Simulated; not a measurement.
Spin polarisation of the 7s1 shell in Fr. Start: [Rn] 7s(up 0.5, down 0.5); electrons of 7s are moved from spin down to spin up, other shells keep equal spins. Method: non-relativistic Kohn-Sham, TPSS, spin-polarised, spherical densities, point nucleus; meta-GGA in the generalised Kohn-Sham scheme; computed with a radial shooting solver on a logarithmic mesh with Libxc functionals.

| moment (Bohr magnetons) | E - E(0) (eV) | e(7s up) (eV) | e(7s down) (eV) | 6p down minus up (eV) | 6s down minus up (eV) | 5d down minus up (eV) |
|---|---|---|---|---|---|---|
| 0 | 0.000 | -1.849 | -1.849 | 0.000 | 0.000 | 0.000 |
| 0.25 | -0.009 | -1.919 | -1.784 | 0.015 | 0.011 | 0.003 |
| 0.5 | -0.033 | -1.990 | -1.740 | 0.030 | 0.022 | 0.005 |
| 0.75 | -0.067 | -2.048 | -1.781 | 0.045 | 0.032 | 0.008 |

At moment 0.75 the spin-polarisation energy is -0.067 eV and the 7s exchange splitting 0.267 eV, that is 0.356 eV per Bohr magneton; E = -I m^2/4 would give I = 0.480 eV.

Time and hardware: 5 timed runs behind this needed 0.23 s of wall time each, on one thread (processor not recorded).
